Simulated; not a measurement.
`CB[SiH](C)N` + `C=CC(=O)OC` → `C=CC(=O)OCC` + `CB[SiH2]N`  (formal exchange of groups at a C–Si bond)

Isolated molecules relaxed with PBE0-D4/def2-TZVP; ΔE leaves out vibrations. CBS: MP2 limit from def2 TZ/QZ plus the TZ coupled-cluster correction, frozen cores. Each species was taken in one conformer, which may not be the lowest.

```tsv
species	CCSD(T)/CBS(def2) energy (Eh)
`CB[SiH](C)N`	-450.72341
`C=CC(=O)OC`	-306.14577
`C=CC(=O)OCC`	-345.41109
`CB[SiH2]N`	-411.44603
```

(1) Work out ΔE.

Largest T1 diagnostic among the species: 0.015.

Results:

(1) ΔE = (-345.41109) + (-411.44603) − (-450.72341) − (-306.14577) = 0.01206 Eh = +31.7 kJ/mol.

In def2-TZVPP, CCSD(T) changes the Hartree–Fock value by +4.1 kJ/mol (the triples alone add +0.3 kJ/mol) and MP2 changes it by +6.6 kJ/mol.

Wall times of runs on species here: CCSD(T)/def2-TZVPP single point (4 runs), 8.5 s to 18 min each. They ran on 2 to 4 threads of AMD EPYC 7R13 or Arm Neoverse V2, plus one NVIDIA H100 GPU for one of the runs. Shared hosts and GPUs; development build.
